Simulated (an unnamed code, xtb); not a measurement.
# Isomers of C2H7NSn in order of energy

7 gas-phase structures of C2H7NSn, from a drawn sample of its isomers (lower ones may exist). Each was relaxed with GFN2-xTB; where two conformers were screened, the lower at r2SCAN-D4/def2-SVP is listed:

A. `C[N](C)[SnH]`, a singlet
B. `C[CH2][Sn][NH2]`, a singlet
C. `C[NH][Sn][CH3]`, a singlet
D. `C[C@H](N)[SnH]`, a singlet
E. `CC[NH][SnH]`, a singlet
F. `NC[CH2][SnH]`, a singlet
G. `CN[CH2][SnH]`, a singlet

Task: Which do you expect lowest at r2SCAN-D4/def2-SVP, and how would the others follow?

Result: Calculated order at r2SCAN-D4/def2-SVP: B (0.0), C (3.9), E (5.4), A (11.9), F (29.6), D (30.5), G (36.3) kcal/mol. Less than 1 kcal/mol parts F and D, so the order within that pair means little.

Energies above the lowest of each column, in kcal/mol; the last columns are at PBE0-D4/def2-SVP geometries and were run for some of them only (a dash: not run or not comparable):

| structure | GFN2-xTB | HF/STO-3G | r2SCAN-D4/def2-SVP | PBE0-D4/def2-SVP | CCSD(T)/def2-SVP + ΔMP2/def2-TZVPP |
| --- | --- | --- | --- | --- | --- |
| B | 13.3 | 0.8 | 0.0 | 0.0 | 0.0 |
| C | 12.6 | 0.0 | 3.9 | 4.3 | 5.9 |
| E | 0.0 | 9.2 | 5.4 | 5.6 | 10.1 |
| A | 1.8 | 12.7 | 11.9 | – | – |
| F | 26.5 | 37.7 | 29.6 | – | – |
| D | 29.4 | 44.0 | 30.5 | – | – |
| G | 24.9 | 43.7 | 36.3 | – | – |

CCSD(T)/def2-SVP + ΔMP2/def2-TZVPP puts B lowest of those it was run on; GFN2-xTB picks E, HF/STO-3G picks C. Flexible structures stand in one conformer each, not always the lowest. Frequencies (PBE0-D4/def2-SVP) were run for B, C, E alone. The ΔMP2 step shifts differences by up to 5.6 kcal/mol, which makes them less sure. Atoms past krypton carry core potentials in the def2 sets, without spin–orbit terms. ΔMP2 is the change of the MP2 energy from the smaller to the larger basis.

Over these structures GFN2-xTB departs from r2SCAN-D4/def2-SVP by 7.1 kcal/mol on average once a common shift is removed. The r2SCAN-D4/def2-SVP energy: about 2 s on a shared host (unnamed code, xtb 6.7.1).

Hardware used for the timed runs behind this: 2 threads of Arm Neoverse V1. The machines were shared, and the unnamed code was a development build.
